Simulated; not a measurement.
A search over several starts for the lowest SCF solution of Be(CCH)2 (C4H2Be) at the given spin, in a small basis.

```yaml
crystal:
  periodic: [false, false, false]
  atoms:
    - {symbol: Be, position_ang: [0.000432, 0.005424, 0.000030]}
    - {symbol: C, position_ang: [0.002188, -0.006894, 1.634287]}
    - {symbol: C, position_ang: [0.003411, -0.018596, 2.860865]}
    - {symbol: H, position_ang: [0.005277, -0.028043, 3.937699]}
    - {symbol: C, position_ang: [-0.001330, 0.014262, -1.634249]}
    - {symbol: C, position_ang: [-0.003088, 0.016095, -2.860881]}
    - {symbol: H, position_ang: [-0.006899, 0.017752, -3.937752]}
basis:
  gaussian: {orbitals: def2-SVP, initial_orbitals: start.molden}
hamiltonian: {xc: pbe0, dispersion: d4}
output: {orbitals: {seedname: orbitals}}
```

The file start.molden holds the orbitals of an earlier run on this structure, at another level or in another basis.

```sh
$ dft run in.yaml --threads 4 --pin off --events-out ev --progress --plain --max-ram 3916MiB
```

It prints (some lines left out):

```
Functional definition: PBE0
882 factors; their error is unknown
mean field evaluation 1: about -4569.0464 eV, gradient 2.3e0 eV
mean field evaluation 2: about -4569.0653 eV, gradient 1.6e-2 eV
mean field evaluation 4: about -4569.0668 eV, gradient 3.0e-5 eV
mean field evaluation 8: about -4569.0568 eV, gradient 1.7e0 eV
mean field evaluation 16: about -4569.0668 eV, gradient 3.0e-4 eV
mean field -4569.06678159 eV, -167.9101071988 hartree, gradient 3.4e-5 eV, S^2 0.000000; 1 other end points of the search recorded, 0 dependent functions left out
reference -4569.06681181 eV, -167.9101083091 hartree; 15, 15 occupied and 60, 60 virtual orbitals, 882 factors
Total energy: -4569.15635315 eV, -167.9133988929 hartree
```

It took 0.45 s on 4 threads of Arm Neoverse V2 on a shared host.
